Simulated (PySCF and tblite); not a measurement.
Results of a calculation; reference values are marked as such.
Barrier and rate of a rotation

System: C7H5NO, numbered as in [CH:1]#[C:2]/[CH:3]=[C:4]1[CH:5]=[C:6]/1[NH:7][CH:8]=[O:9].

Motion: rotation about the C6–N7 bond (torsion C4–C6–N7–C8 from 180° to 360°, rising). Level: PBE0/pcSseg-1 + D3(BJ), IEF-PCM tetrahydrofuran on GFN2-xTB stationary points, with GFN2-xTB thermal terms. Rates follow Eyring's equation with the number of equivalent paths and no tunnelling. Run with tblite and PySCF.

```json
{"point": "start", "symmetry": "Cs", "E(GFN2) kcal/mol": "0.0", "E(DFT) kcal/mol": "0.0", "ZPE change kcal/mol": "0.00", "lowest mode cm⁻¹": "61", "dipole D": "2.89"}
{"point": "saddle", "symmetry": "C1", "E(GFN2) kcal/mol": "9.9", "E(DFT) kcal/mol": "12.4", "ZPE change kcal/mol": "-0.70", "lowest mode cm⁻¹": "129i", "dipole D": "6.23"}
{"point": "end", "symmetry": "Cs", "E(GFN2) kcal/mol": "3.1", "E(DFT) kcal/mol": "2.6", "ZPE change kcal/mol": "-0.14", "lowest mode cm⁻¹": "47", "dipole D": "8.47"}
```

```
Electronic barrier                                      : 12.4 kcal/mol
Barrier with zero-point energy                          : 11.7 kcal/mol
ΔH‡ (298 K)                                             : 11.4 kcal/mol
ΔS‡ (298 K, symmetry apart)                             : -1.9 cal/(mol K)
Paths                                                   : 2 equivalent paths
End point                                               : a different minimum
Mean lifetime of the start against this motion at 298 K : 46 µs
Cost                                                    : 90 s on 1 thread of Intel Xeon Platinum 8488C, shared host (rough), peak memory 0.91 GiB, launched as `OMP_NUM_THREADS=1 python ens_run.py task.json out`
```

```json
{"T/K": "200", "ΔG‡ kcal/mol": "11.8", "k s⁻¹": "0.99", "ΔG kcal/mol": "2.5", "k back s⁻¹": "570"}
{"T/K": "250", "ΔG‡ kcal/mol": "11.9", "k s⁻¹": "423", "ΔG kcal/mol": "2.5", "k back s⁻¹": "6.9×10⁴"}
{"T/K": "298", "ΔG‡ kcal/mol": "11.9", "k s⁻¹": "2.2×10⁴", "ΔG kcal/mol": "2.5", "k back s⁻¹": "1.6×10⁶"}
{"T/K": "350", "ΔG‡ kcal/mol": "12.0", "k s⁻¹": "4.5×10⁵", "ΔG kcal/mol": "2.5", "k back s⁻¹": "1.8×10⁷"}
{"T/K": "400", "ΔG‡ kcal/mol": "12.1", "k s⁻¹": "4.1×10⁶", "ΔG kcal/mol": "2.5", "k back s⁻¹": "1×10⁸"}
```

ΔG and ΔG‡ leave out symmetry numbers and mirror images; rates count paths: 2 out, 2 back.
